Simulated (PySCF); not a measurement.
## A series of derivatives of C1C[SiH2]C1

Parent skeleton `[CH2:1]1[CH2:2][SiH2:3][CH2:4]1`; one hydrogen on atom 1 is replaced by X. Hydrogens on one atom are averaged.

[PySCF: σ from GIAO-PBE0/pcSseg-1; coordinates at the PBE0-D3(BJ)/def2-SVP level; gas phase; equivalent nuclei averaged; non-relativistic; single conformer]

Referencing at the same level of theory: TMS for 13C (σ = 184.41 ppm) and 29Si (σ = 351.99 ppm) and 1H (σ = 31.27 ppm).

Parent (X = H): C1 25.2, C2/C4 11.5, Si3 -23.9, H(C1) 2.30, H(C2)/H(C4) 1.17, H(Si3) 4.87 ppm. Effects are Δδ = δ(X) − δ(H), positive for deshielding.

Task: Order these by the shift of C2/C4, most shielded first.
A. X = 2-pyridyl
B. X = propynyl
C. X = BH2
D. X = Ph
E. X = CH=NMe

Result: C (-16.4 ppm), E (+0.5 ppm), A (+5.4 ppm), D (+7.1 ppm), B (+9.0 ppm).

Task: Order these by the shift of Si3, most shielded first.
A. X = ethynyl
B. X = 2-pyridyl
C. X = isopropenyl
D. X = CH=NMe
E. X = Ph

Result: C (-16.9 ppm), D (-12.3 ppm), A (-10.7 ppm), E (-4.9 ppm), B (-2.7 ppm).

Cost: 10 timed runs behind this (PBE0/pcSseg-1 NMR shielding; inputs of 12 to 22 atoms) needed 7.3 s to 1.7 min of wall time each (median 28 s), on one thread of various Arm Neoverse processors. The hosts were shared with other jobs, which can slow a run.
